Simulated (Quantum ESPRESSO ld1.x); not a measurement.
The protactinium ion Pa34+, 57 electrons, occupied as [Kr] 4d10 4f11. All-electron calculation, scalar-relativistic Kohn-Sham, LDA (Slater exchange, VWN5 correlation), spin-polarised, spherical densities, point nucleus; open shells are filled with parallel spins first. Program: ld1.x of Quantum ESPRESSO 7.5.

Normalised radial functions P(r) = r R(r), r in bohr:

r,4p up
0.0007905,0.0074
0.001142,0.0133
0.001637,0.0237
0.002365,0.0424
0.00339,0.0745
0.004859,0.1291
0.007021,0.2210
0.01006,0.3592
0.01442,0.5474
0.02084,0.7554
0.02987,0.8600
0.04316,0.6533
0.06186,-0.0209
0.08867,-0.9190
0.1281,-1.1417
0.1836,0.0593
0.2632,1.6838
0.3803,1.8588
0.5451,0.8205
0.7875,0.1287
1.129,0.0056

4p up: eigenvalue -2058.5 eV, 2 radial nodes at r = 0.0613, 0.181 bohr, <r> = 0.341 bohr, 90 % of the charge inside 0.490 bohr.

Timing: the run behind this took 0.83 s of wall time on one thread (processor not recorded).
